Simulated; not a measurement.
Program: an electronic-structure code. Geometries: PBE0-D4/def2-TZVP. ΔE: electronic, gas phase. CCSD(T)/CBS is the MP2 limit (def2-TZVPP, def2-QZVPP) plus CCSD(T) − MP2 in def2-TZVPP, frozen cores. DFT in def2-TZVPP. Each species was taken in one conformer, which may not be the lowest.

`F[SiH2]C1C[SiH2]1` + `O[SiH2]F` → `F[SiH2]O[SiH2]F` + `C1C[SiH2]1`  (ligand exchange at the Si–C bond)

`F[SiH2]C1C[SiH2]1`:

Cartesian coordinates in Å:
```
F 1.559 -2.331 0.255
Si 0.889 -1.259 -0.732
C 0.533 0.302 0.158
C -0.609 1.205 -0.396
Si -0.961 0.452 1.245
H 1.839 -1.082 -1.860
H -0.388 -1.830 -1.235
H 1.409 0.847 0.506
H -1.137 0.833 -1.270
H -0.382 2.263 -0.468
H -0.858 1.287 2.458
H -1.896 -0.687 1.338
```

`O[SiH2]F`:

Cartesian coordinates in Å:
```
O -0.947 0.290 -0.800
Si 0.376 -0.092 0.072
F 0.142 -1.432 0.907
H -1.725 0.615 -0.347
H 1.457 -0.338 -0.900
H 0.697 0.958 1.067
```

`F[SiH2]O[SiH2]F`:

Cartesian coordinates in Å:
```
F -0.188 0.040 -2.384
Si 0.849 0.458 -1.249
O 0.118 0.379 0.197
Si -0.815 -0.348 1.306
F -0.383 -1.876 1.434
H 1.977 -0.493 -1.302
H 1.249 1.858 -1.494
H -0.580 0.300 2.611
H -2.229 -0.317 0.880
```

`C1C[SiH2]1`:

Cartesian coordinates in Å:
```
C -0.547 0.629 -0.481
C -0.269 -0.876 -0.293
Si 0.782 0.236 0.741
H -1.506 0.990 -0.122
H -0.274 1.053 -1.441
H -1.054 -1.455 0.183
H 0.176 -1.392 -1.138
H 2.195 0.452 0.366
H 0.498 0.363 2.186
```

CCSD(T)/CBS gives -1.07 eV.

(1) Another level gave -1.07 eV. Which?
A. SCS-MP2/def2-TZVPP
B. HF/def2-TZVPP
C. PBE0-D4/def2-TZVPP
D. ωB97X-V/def2-TZVPP

Largest T1 diagnostic among the species: 0.012.

Answers

(1) D. ωB97X-V -1.07, PBE0-D4 -0.99, SCS-MP2/def2-TZVPP -1.12, HF/def2-TZVPP -1.34 eV.

In def2-TZVPP, CCSD(T) changes the Hartree–Fock value by +0.26 eV (the triples alone add +0.04 eV) and MP2 changes it by +0.28 eV. The D4 term adds +0.04 eV with B3LYP and +0.02 eV with PBE0; it sums over pairs of atoms, weighted by their polarisabilities, and B3LYP, whose exchange is more repulsive, gets the larger term.

B3LYP here is the variant with VWN-RPA as its local correlation; programs differ in this.

CCSD(T)/CBS has its own doubt, a few kJ/mol and more with outer-core shells, so smaller differences from it don't rank the levels.

Wall-clock times of runs on species here (6 to 12 atoms): PBE0-D4/def2-TZVPP single point (4 runs), 1.4 to 3.9 s each; wB97X-V/def2-TZVPP single point (4 runs), 4.3 to 11 s each; MP2/def2-QZVPP single point (4 runs), 7.5 to 28 s each; PBE0-D4/def2-TZVP relaxation (4 runs), 12 to 38 s each; CCSD(T)/def2-TZVPP single point (4 runs), 16 s to 3.3 min each; PBE0-D4/def2-TZVP vibrational analysis (3 runs), 38 s to 2.6 min each. They ran on 2 to 4 threads of Arm Neoverse V1 or Intel Xeon Platinum 8175M (where recorded). Some hosts were shared, so the times are rough. The program was a development build.
